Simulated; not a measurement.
Computed with an electronic-structure code on PBE0-D4/def2-TZVP structures; ΔE is electronic, products minus reactants. CCSD(T)/CBS adds triple-zeta CCSD(T) − MP2 to the extrapolated MP2 energy (def2 sets, frozen cores). DFT in def2-TZVPP. B3LYP here is the variant with VWN-RPA as its local correlation; programs differ in this. Each species was taken in one conformer, which may not be the lowest.

Consider the cleavage of the Si–B bond: `C=C(O)B([SiH3])Cl` + `[NH2][AlH][Cl]` → `[SiH3][NH][AlH][Cl]` + `C=C(O)BCl`.

**Question.** Is it downhill or uphill in electronic energy at CCSD(T)/CBS, and by how much? (An estimate is asked.)

**Answer.** The program gave: Downhill: ΔE = -0.73 eV.

**Question.** What do these levels give: r2SCAN-D4, ωB97X-V, ωB97M-V, PBE, r2SCAN, B3LYP, MP2/def2-TZVPP, CCSD/def2-TZVPP, CCSD(T)/def2-TZVPP, MP2/def2-QZVPP, MP2/CBS(def2), CCSD/CBS(def2)? (Best estimate.)

**Answer.** The calculation gave: r2SCAN-D4 -0.69, ωB97X-V -0.71, ωB97M-V -0.75, PBE -0.58, r2SCAN -0.69, B3LYP -0.74, MP2/def2-TZVPP -0.81, CCSD/def2-TZVPP -0.77, CCSD(T)/def2-TZVPP -0.74, MP2/def2-QZVPP -0.80, MP2/CBS(def2) -0.79, CCSD/CBS(def2) -0.75 eV.

Largest T1 diagnostic among the species: 0.014.

From PBE to PBE0 (25 % exact exchange), in def2-TZVPP and without D4, ΔE moves by −0.07 eV. In def2-TZVPP, CCSD(T) changes the Hartree–Fock value by +0.19 eV (the triples alone add +0.02 eV) and MP2 changes it by +0.12 eV.

Wall times of runs on species here (6 to 12 atoms): PBE0-D4/def2-TZVPP single point (4 runs), 1.1 to 5.5 s each on 2 to 4 threads; PBE0-D4/def2-TZVP vibrational analysis (3 runs), 23 s to 3.2 min each on 2 threads. They ran on various Arm Neoverse and Intel Xeon processors (where recorded). Some hosts were shared with other jobs. The program was a development build.
